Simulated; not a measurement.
Trial structure: H5NSi2, drawn as N[SiH]=[SiH2].

```xyz
8

Si     0.2531     0.5883    -0.2821
N      1.5817    -0.3463     0.4642
Si    -1.6454    -0.1203    -0.2168
H      0.5372     1.8705    -0.9431
H      1.3806    -1.2564     0.9334
H      2.5585     0.0187     0.4304
H     -1.9272    -1.4028     0.4447
H     -2.7384     0.6483    -0.8306
```
Charge 0, spin multiplicity 1.

**Question.** Where does a relaxation with PBE/def2-TZVP, restricted take it?

**Answer.** After 8 energy evaluations the energy has fallen by 8.95 kcal/mol and the intended bonds are there. The end point (Cs): saddle of order 2, 379i, 136i cm⁻¹. The lowest imaginary mode moves mainly H7, H8, H4, H6. The symmetry of the start probably held the run here.
Displaced along the imaginary mode, the structure relaxes by a further 6.63 kcal/mol and now the bonds are those of the previous point (now against before: Si–Si 2.25 against 2.15 Å; sorted bond angles differing by up to 21°; H–Si–Si–N torsions 47/152° against 0/180°). The end point (C1): minimum.

Final geometry:
```xyz
8

Si     0.1949     0.4521    -0.2956
N      1.5670    -0.2847     0.4060
Si    -1.9606     0.0390     0.1779
H      0.6959     1.7953    -0.7425
H      1.5503    -1.2185     0.8035
H      2.4772     0.1592     0.4716
H     -1.9775    -1.4760     0.1643
H     -2.5139     0.4249    -1.1790
```

Another start of this set ends 11.3 kcal/mol lower at this level (N1[SiH2][SiH2]1; C2v). Bonds are judged by distance (1.2 times the sum of covalent radii, 1.32 for bridging hydrogen, 1.5 where pieces are held stiffly; atoms across a flat four-ring of two O, N, S or halogen bridges, and doubly bridged s-block atoms, are not joined).
